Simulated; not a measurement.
Correlation energies from several functionals, in hartree. Species: As4+ [Ar] 3d10 4s1; Lr2+ [Rn] 5f14 7s1; He [He]; Eu+ [Xe] 4f7 6s1. Calculated with a radial shooting solver on a logarithmic mesh with Libxc functionals: non-relativistic Kohn-Sham, exchange-only LDA, spin-polarised, spherical densities, point nucleus. Every spin shell is full or empty, so the densities are truly spherical. Functionals are evaluated on that one density, not self-consistently.

functional     As4+     Lr2+         He      Eu+
PW92        -2.7553  -11.004   -0.11055  -6.1328
PZ          -2.7512  -11.018   -0.11039  -6.1254
Wigner      -1.5404  -5.4787  -0.095166  -3.2309
LYP         -1.4511  -5.6491  -0.043400  -3.2177
OP (B88)    -1.4088  -5.5718  -0.050542  -3.1334
SCAN        -1.4467  -6.6982  -0.037539  -3.5389
B95         -1.7578  -8.3078  -0.041166  -4.3176
Tao-Mo      -1.3807  -6.5107  -0.028407  -3.4007

Run times: 4 timed runs behind this took 0.04 to 0.26 s of wall time each, on one thread (processor not recorded).
